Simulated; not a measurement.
Fr16+, 71 electrons, occupied as [Xe] 4f14 5d3.

Calculated with a radial shooting solver on a logarithmic mesh with Libxc functionals: scalar-relativistic Kohn-Sham, SCAN, spin-polarised, spherical densities, finite nucleus; open shells are filled with parallel spins first (spin-orbit coupling, left out, can overturn this in heavy ions); meta-GGA in the generalised Kohn-Sham scheme; Fermi nuclear charge, rms radius 5.6951 fm.

Energy parts (hartree):
part                       energy
total                 -24168.4102
kinetic                27815.2198
electron-nucleus      -59867.1288
Hartree                 8301.0534
exchange-correlation    -417.5547

Orbitals (lengths in bohr, moments of r in powers of bohr; r(max) is where P^2 peaks):
| orbital | occ. | eigenvalue (hartree) | <1/r> | <r^4> | r(max) |
|---|---|---|---|---|---|
| 1s up | 1 | -3739.095 | 111.3 | 2.626e-07 | 0.008953 |
| 1s down | 1 | -3739.094 | 111.3 | 2.626e-07 | 0.008953 |
| 2s up | 1 | -694.9251 | 26.23 | 0.00003687 | 0.05249 |
| 2s down | 1 | -694.9081 | 26.23 | 0.00003687 | 0.05249 |
| 2p up | 3 | -589.3206 | 22.51 | 0.00003194 | 0.04426 |
| 2p down | 3 | -589.3032 | 22.51 | 0.00003195 | 0.04426 |
| 3s up | 1 | -180.6673 | 9.714 | 0.001305 | 0.1481 |
| 3s down | 1 | -180.6595 | 9.714 | 0.001305 | 0.1481 |
| 3p up | 3 | -150.7557 | 8.648 | 0.001503 | 0.1495 |
| 3p down | 3 | -150.7457 | 8.649 | 0.001503 | 0.1495 |
| 3d up | 5 | -122.4694 | 8.065 | 0.001158 | 0.1222 |
| 3d down | 5 | -122.4521 | 8.065 | 0.001158 | 0.1222 |
| 4s up | 1 | -52.60419 | 4.216 | 0.02711 | 0.3313 |
| 4s down | 1 | -52.57432 | 4.214 | 0.02708 | 0.3314 |
| 4p up | 3 | -42.74759 | 3.762 | 0.03670 | 0.3511 |
| 4p down | 3 | -42.71939 | 3.762 | 0.03659 | 0.3512 |
| 4d up | 5 | -32.02102 | 3.397 | 0.04707 | 0.3551 |
| 4d down | 5 | -31.98630 | 3.399 | 0.04679 | 0.3552 |
| 4f up | 7 | -20.42130 | 3.046 | 0.05902 | 0.3131 |
| 4f down | 7 | -20.38149 | 3.050 | 0.05811 | 0.3131 |
| 5s up | 1 | -19.12252 | 1.902 | 0.4759 | 0.6943 |
| 5s down | 1 | -18.94606 | 1.910 | 0.4713 | 0.6920 |
| 5p up | 3 | -16.00834 | 1.691 | 0.7015 | 0.7621 |
| 5p down | 3 | -15.81408 | 1.698 | 0.6947 | 0.7610 |
| 5d up | 3 | -12.37199 | 1.472 | 1.153 | 0.8471 |

The highest occupied level is 5d up at -336.66 eV. Spin moment in Bohr magnetons: 3. The spin density at the nucleus is -32.39 e/bohr^3 (1s -2.00, 2s -2.69, 3s -0.36, 4s 16.84, 5s -44.17). The electron density at the nucleus is 4.457e+06 e/bohr^3 (large components only). For comparison, the ionisation energy in NIST's Atomic Spectra Database is 349 eV (theoretical). In exact Kohn-Sham theory the highest level is minus the ionisation energy, but local and semilocal functionals leave it too shallow, through self-interaction and a potential that decays too fast; potentials with the right tail come closer.

Empty levels of this run are not shown, since the potential may be unsettled where no density lies.

Run time: the calculation behind this took 0.27 s of wall time on one thread (processor not recorded).
